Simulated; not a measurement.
input.yaml

```yaml
crystal:
  periodic: [false, false, false]
  atoms:
    - { symbol: Ga, position_ang: [-1.1102, 0.1295, -0.3454] }
    - { symbol: O, position_ang: [0.9066, 0.3918, 0.4829] }
    - { symbol: S, position_ang: [-0.449, -1.8808, -0.6128] }
    - { symbol: H, position_ang: [0.802, -0.828, 0.126] }
    - { symbol: H, position_ang: [-1.9265, 1.4685, -0.3646] }
    - { symbol: H, position_ang: [1.7771, 0.719, 0.714] }
basis:
  gaussian: { orbitals: def2-SVP }
hamiltonian:
  xc: lda
relax:
  f_tol: 0.15
  max_steps: 25
  restrain:
    - { distance: [3, 1], at: 0.97, k: 30.0 }
    - { distance: [0, 1], at: 3.18, k: 30.0 }
    - { distance: [3, 2], at: 2.66, k: 30.0 }
output:
  orbitals: {}
```

Launched with:

```bash
$ dft run input.yaml --threads 2 --pin off --max-ram 3072MiB --backend cpu --events-out ev --progress --plain --runs-dir out
```

Hardware: 2 threads of Arm Neoverse V1, on a shared host.

Q: Roughly how long does this run take, and how much memory?

A: 8.6 s, with a peak of 0.14 GiB, for 10 ionic steps.
